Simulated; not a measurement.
The numbers below are computed, except where a source is named.
The scandium ion Sc+, configuration [Ar] 3d1 4s1. Code: a radial shooting solver on a logarithmic mesh with Libxc functionals. Model: scalar-relativistic Kohn-Sham, LDA (Slater exchange, Perdew-Wang correlation), spin-polarised, spherical densities, point nucleus; open shells are filled with parallel spins first.

Radial electron density D(r) = 4 pi r^2 rho(r):

r (bohr)  D(r) (e/bohr)  spin D(r)
0.00696           2.944    0.00153
0.009136          4.600    0.00238
0.0119            6.905    0.00354
0.01562           10.12    0.00510
0.02033           14.01    0.00687
0.02669           18.42    0.00857
0.03475           22.29    0.00938
0.04562           24.60    0.00830
0.0594            24.27    0.00471
0.07796           21.55  -0.000643
0.1015            18.78   -0.00351
0.1333            18.94    0.00234
0.1735            22.65     0.0198
0.2278            26.15     0.0449
0.2966            23.91     0.0720
0.3893            15.69      0.126
0.5069            8.520      0.252
0.6653            7.204      0.446
0.8733            8.838      0.577
1.137             7.906      0.553
1.493             4.497      0.489
1.944             1.862      0.521
2.551            0.8009      0.557
3.322            0.4617      0.437
4.36             0.2033      0.202
5.677           0.04920     0.0492
7.452          0.004867    0.00487
9.704         0.0001864   0.000186

D(r) has 3 maxima, at r = 0.0506, 0.239, 0.931 bohr, and minima at 0.115, 0.614 bohr, inside which lie 2.14, 10.41 electrons.

The calculation behind this took 0.13 s of wall time on one thread (processor not recorded).
